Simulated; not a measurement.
Results of a calculation; reference values are marked as such.
Q: Coulomb parameter of the 4d shell of neutral palladium in the model configuration [Kr] 4d8.5 5s1.5, as a second difference U = [E(n + 0.25) + E(n - 0.25) - 2 E(n)] / (0.25)^2 with all orbitals relaxed. "Bare": the charge of the atom changes with n. "Screened": the 5s shell takes up the change at fixed total charge, which measures U(4d,4d) + U(5s,5s) - 2 U(4d,5s). Code: a radial shooting solver on a logarithmic mesh with Libxc functionals. Model: scalar-relativistic Kohn-Sham, PBE, spin-unpolarised, spherical densities, point nucleus. Estimate both.

A: U(bare) = 10.419 eV, U(screened by 5s) = 1.923 eV, against the Slater integral F0(4d,4d) = 17.079 eV with frozen orbitals. The step up makes a negative ion, whose loosely bound charge lowers the bare value.

Timing: 5 timed runs behind this needed 0.08 to 0.1 s of wall time each (median 0.08 s), on one thread (processor not recorded).
